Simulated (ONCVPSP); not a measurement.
# What one change does to a pseudopotential (mendelevium, ONCV)

```
Element                 : mendelevium
Generator               : ONCVPSP 4.0.1
Type                    : optimised norm-conserving Vanderbilt (ONCV)
Functional              : LDA (Perdew-Wang 92)
Relativity              : non-relativistic
Frozen core             : [Xe] 4f14
Valence charge          : 33
Reference configuration : 5d10 5f13 6s2 6p6 7s1.5 (charge +0.5)
Partial waves           : 6s+7s: rc 2.70 bohr, ncon 3, nbas 8, qcut 3.7 1/bohr, 2 projectors; 6p: rc 2.80 bohr, ncon 4, nbas 8, qcut 4 1/bohr, 2 projectors, debl 2.4 Ha; 5d: rc 0.95 bohr, ncon 3, nbas 8, qcut 20.2 1/bohr, 3 projectors, debl 0.8 Ha; 5f: rc 0.90 bohr, ncon 5, nbas 9, qcut 13.2 1/bohr, 3 projectors, debl 0.3 Ha
Local potential         : polynomial inside 0.60 bohr (lpopt 1, dvloc0 2 Ha)
Core correction         : Teter function, fcfact 2, rcfact 1.6
```

In the d channel the program set the typed energies aside and used -5.453, 0.250, 1.050 Ha. In the f channel the program set the typed energies aside and used -0.658, 0.250, 0.550 Ha.

Change: d: rc 0.66.

Cutoffs: the cutoffs (Ha) at which the residual kinetic energy of the hardest occupied pseudo-wave falls to 1 and 0.1 mHa per electron; they do not see the model core or the augmentation charge, which bear on the density cutoff. Errors are all-electron minus pseudo energies relative to the spin-unpolarised reference configuration.

Question: Predict the effect on cutoff, ghosts and configuration errors.

Answer: The potential gets neither clearly harder nor softer (214 Ha and 387 Ha → 214 Ha and 387 Ha); the bound ghosts move from f, p, s to d, f, p, s; the number of tests with a reliable result goes from 4 to 3; the errors of the 3 common tests hardly move.

| quantity | base | changed |
| --- | --- | --- |
| cutoff, loose | 214 Ha | 214 Ha |
| cutoff, tight | 387 Ha | 387 Ha |
| loose cutoff by channel | s 3.1 Ha, p 5.8 Ha, d 129 Ha, f 214 Ha | s 3.1 Ha, p 5.8 Ha, d 162 Ha, f 214 Ha |
| bound ghosts | s, p, f | s, p, d, f |
| GHOST(+) flags under 300 eV | p at 81.3 eV | p at 81.3 eV |
| tests with a reliable result | 4 of 4 | 3 of 4 |
| error for 5d10 5f13 6s2 6p6 7s2, meV [ΔE -2.30 eV] | -0.1 | -0.1 |
| error for 5d10 5f13 6s2 6p6 7s1, meV [ΔE 3.47 eV] | +0.1 | +0.1 |
| error for 5d10 5f13 6s2 6p6 7s0, meV [ΔE 14.07 eV] | -0.3 | -0.3 |
| s: phases at 2.75 bohr within 0.05 rad from the reference energy up to (Ha; the scan ends near 5) | 2.6 | 2.6 |
| p: phases at 2.85 bohr within 0.05 rad from the reference energy up to (Ha; the scan ends near 5) | 2.8 | 2.8 |
| f: phases at 0.91 bohr within 0.05 rad from the reference energy up to (Ha; the scan ends near 5) | to the end of the scan | to the end of the scan |
| rms error of d²Exc/dni dnj with the model core, mHa | 2.52 | 2.50 |

 A true bound ghost makes a file unfit for plane-wave use even where its test errors are small: the radial tests pick states by their node count and pass the ghost by.

Time and hardware: of two timed runs behind this, the shorter took 8 s of wall time and the longer 8.2 s, on one thread (processor not recorded).
